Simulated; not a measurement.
Values are calculated unless marked as measured or tabulated.
Es91+, configuration [He] 2s2 2p4.

Level of theory: scalar-relativistic Kohn-Sham, PBE, spin-polarised, spherical densities, point nucleus; open shells are filled with parallel spins first (spin-orbit coupling, left out, can overturn this in heavy ions) (a radial shooting solver on a logarithmic mesh with Libxc functionals).

Energy parts (eV):
| part | energy |
|---|---|
| total | -523425.59 |
| kinetic | 701854.07 |
| electron-nucleus | -1242769.20 |
| Hartree | 22122.65 |
| exchange-correlation | -4633.10 |

Orbitals (lengths in bohr, moments of r in powers of bohr; r(90%) holds 90 % of the orbital's charge):
orbital,occ.,eigenvalue (eV),r(90%),<1/r>,<r^4>
1s up,1,-150546.9,0.0227,142.1,1.290e-07
1s down,1,-150502.5,0.0227,142.2,1.288e-07
2s up,1,-37064.09,0.0783,34.20,0.00001562
2s down,1,-36984.69,0.0784,34.16,0.00001568
2p up,3,-31901.51,0.0774,27.18,0.00001488
2p down,1,-31813.92,0.0775,27.15,0.00001496
3s up,0,-15350.60,0.176,13.66,0.0004115
3s down,0,-15326.68,0.177,13.64,0.0004132
3p up,0,-13850.55,0.183,11.67,0.0004676
3p down,0,-13825.74,0.183,11.66,0.0004701

The highest occupied level is 2p down at -31814 eV. The density falls to 0.001 e/bohr^3 at r = 0.23 bohr. Summed over all electrons, <r^2> = 0.01740 bohr^2, which gives a Langevin (diamagnetic) susceptibility term of -0.0138 x 10^-6 cm^3/mol.

The calculation behind this needed 0.11 s of wall time on one thread (processor not recorded).
